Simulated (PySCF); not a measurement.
Pd(PH3)2(C2H4), C₂H₁₀P₂Pd (singlet state).
Bonds: Pd1–P2, Pd1–P6, Pd1–C10, Pd1–C11, C10–C11. Hydrogens: H3, H4, H5 on P2; H7, H8, H9 on P6; H12, H13 on C10; H14, H15 on C11.

Method: PySCF, PBE0-D3(BJ)/def2-SVP geometry optimisation, gas phase, def2 core potentials past Kr; density fitting, grid level 1; the optimiser is geomeTRIC in internal coordinates, started from a GFN2-xTB structure with every atom displaced at random (about 0.03 Å).

Step 2: E = -24278.0622 eV
```
atom  x, y, z in Å  |  force x, y, z in eV/Å
Pd1     0.0037   -0.0776   -0.0561   -0.382   0.137  -0.049
P2      2.1687    0.2242    0.6073    0.175   0.104   0.152
H3      2.9880    1.3404    0.2394   -0.072  -0.077   0.010
H4      3.2120   -0.7337    0.4560    0.012  -0.045  -0.020
H5      2.3626    0.3946    2.0142   -0.008  -0.009  -0.105
P6     -0.7868    2.0236   -0.6819    0.132  -0.071   0.018
H7     -0.1167    2.7205   -1.7317   -0.050   0.014   0.026
H8     -0.7096    3.0944    0.2592   -0.030  -0.020  -0.053
H9     -2.1057    2.3408   -1.1338    0.067  -0.037   0.032
C10    -1.6750   -1.4490   -0.2021    0.003   0.169   0.226
C11    -0.5436   -2.1474    0.2182    0.180  -0.132  -0.081
H12    -2.4402   -1.1584    0.5281    0.024   0.016  -0.070
H13    -2.0115   -1.4809   -1.2408    0.004  -0.046  -0.081
H14     0.0304   -2.7419   -0.5024   -0.014  -0.019   0.074
H15    -0.4091   -2.4259    1.2706   -0.039   0.017  -0.078
```

Step 3: E = -24278.0732 eV
```
atom  x, y, z in Å  |  force x, y, z in eV/Å
Pd1    -0.0087   -0.0568   -0.0556   -0.134  -0.075   0.037
P2      2.1690    0.2209    0.6148    0.081   0.025   0.056
H3      2.9925    1.3275    0.2425   -0.013  -0.035  -0.006
H4      3.1918   -0.7573    0.4434    0.004   0.001   0.001
H5      2.3740    0.3845    2.0170    0.007  -0.015  -0.034
P6     -0.7814    2.0116   -0.6780    0.004   0.090  -0.050
H7     -0.1331    2.7226   -1.7302   -0.007   0.020   0.007
H8     -0.7329    3.0862    0.2575   -0.012   0.019  -0.015
H9     -2.1040    2.3003   -1.1318    0.016  -0.021   0.017
C10    -1.6672   -1.4288   -0.2024    0.103   0.009   0.008
C11    -0.5345   -2.1339    0.2170    0.013   0.011  -0.029
H12    -2.4347   -1.1355    0.5221   -0.012  -0.003  -0.035
H13    -1.9959   -1.4721   -1.2464   -0.017  -0.013   0.029
H14     0.0401   -2.7361   -0.4948   -0.020  -0.009   0.014
H15    -0.4078   -2.4093    1.2689   -0.012  -0.005   0.000
```

Task: Estimate the geometry and energy of step 4. (The exact step hangs on the optimiser's Hessian estimate; all steps are aligned on step 3, rigid shifts and turns removed.)

Result: E = -24278.0764 eV, largest force 0.082 eV/Å
```
atom  x, y, z in Å  |  force x, y, z in eV/Å
Pd1    -0.0125   -0.0479   -0.0528   -0.045  -0.052   0.044
P2      2.1740    0.2114    0.6217    0.010  -0.004  -0.007
H3      3.0047    1.3091    0.2472    0.016   0.000  -0.006
H4      3.1865   -0.7761    0.4402   -0.009   0.001   0.000
H5      2.3875    0.3658    2.0214    0.012  -0.005   0.009
P6     -0.7886    2.0218   -0.6822    0.020   0.049  -0.019
H7     -0.1500    2.7416   -1.7341    0.002   0.008  -0.003
H8     -0.7574    3.1016    0.2478   -0.004   0.013   0.001
H9     -2.1136    2.2917   -1.1362   -0.008  -0.015   0.000
C10    -1.6598   -1.4244   -0.2026    0.069  -0.012  -0.030
C11    -0.5273   -2.1279    0.2204   -0.017   0.040  -0.014
H12    -2.4317   -1.1330    0.5168   -0.027   0.001  -0.007
H13    -1.9863   -1.4743   -1.2469   -0.019  -0.006   0.021
H14     0.0459   -2.7329   -0.4894    0.004  -0.011   0.000
H15    -0.4044   -2.4026    1.2726   -0.003  -0.006   0.011
```

The energy changes by -0.0032 eV. The first-order estimate −F·Δx gives -0.0041 eV and the mean of the old and new forces, exact on a quadratic surface, -0.0029 eV. The step makes an angle of 76° with the force vector and moves no atom by more than 0.031 Å.

The cost below is that of the whole optimisation. The run took 2.2 min wall on Arm Neoverse V2, one thread, on a shared host, and the process peaked at 0.56 GiB of memory.
